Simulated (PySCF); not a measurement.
Computational details: GFN2-xTB geometry, GIAO PBE0/pcSseg-1 shieldings, in PySCF (single conformer, non-relativistic, rapidly exchanging positions averaged, gas phase).

Shifts are taken against calculated references (same method and geometry level): ¹H (σref 31.72), ¹³C (σref 186.93) against TMS. Shifts are as computed. Against solution values, carbons near 30 ppm lie about +3 ppm off and those near 130 ppm about +5 ppm; carbons on Cl a further +6 ppm. Of 1211 compounds with measured shifts, 218 miss one by over three times the rms of a fit or turn the order of signals round; such compounds aren't used in these exercises. Carbons bonded to Cl come out too deshielded.

Question: Order these molecules by the shift of their most shielded carbon, lowest δ first.
A. [SiH3][Si]1([SiH3])O[SiH2]OC[SiH2]1
B. O=[PH]1C=C1
C. N#C[SiH2]P([SiH3])[SiH3]
D. CC(=O)[P@]1(=O)C(C)=C1[SiH3]
E. C=C1C=C/C1=C\C(Cl)(Cl)Cl

Answer: D (17.9 ppm, allylic methyl carbon), A (54.9 ppm, sp3 CH2 bonded to O and Si), E (102.3 ppm, terminal =CH2 carbon), C (120.8 ppm, nitrile carbon), B (174.1 ppm, alkene CH).

Question: Order these molecules by the shift of their most shielded carbon-bound hydrogen, lowest δ first.
A. FC(F)(F)OC1(O[SiH3])CC1
B. C=C1C=C/C1=C\C(Cl)(Cl)Cl
C. CC(=O)[P@]1(=O)C(C)=C1[SiH3]
D. O=[PH]1C=C1
E. [SiH3][Si]1([SiH3])O[SiH2]OC[SiH2]1

Answer: A (1.16 ppm, hydrogen on a three-membered-ring carbon), C (2.56 ppm, hydrogen on an allylic methyl carbon), E (4.55 ppm, hydrogen on an sp3 CH2 bonded to O and Si), B (5.08 ppm, hydrogen on a terminal =CH2 carbon), D (9.61 ppm, hydrogen on an alkene CH).

Question: How many ¹³C and ¹H signals does each give (equivalence by symmetry and fast rotation, but not about amide C–N or C=N bonds)? `C=C1C=C/C1=C\C(Cl)(Cl)Cl`, `N#C[SiH2]P([SiH3])[SiH3]`, `FC(F)(F)OC1(O[SiH3])CC1`, `[SiH3][Si]1([SiH3])O[SiH2]OC[SiH2]1`, `CC(=O)[P@]1(=O)C(C)=C1[SiH3]`, `O=[PH]1C=C1`

Answer: C=C1C=C/C1=C\C(Cl)(Cl)Cl: 7 C, 5 H; N#C[SiH2]P([SiH3])[SiH3]: 1 C, 2 H; FC(F)(F)OC1(O[SiH3])CC1: 3 C, 3 H; [SiH3][Si]1([SiH3])O[SiH2]OC[SiH2]1: 1 C, 4 H; CC(=O)[P@]1(=O)C(C)=C1[SiH3]: 5 C, 3 H; O=[PH]1C=C1: 1 C, 2 H.

Cost: 6 timed runs behind this (PBE0/pcSseg-1 NMR shielding; inputs of 7 to 20 atoms) needed 14 s to 2 min of wall time each (median 54 s), on one thread of AMD EPYC 9R14 or Arm Neoverse V1 (where recorded). Some hosts were shared with other jobs.
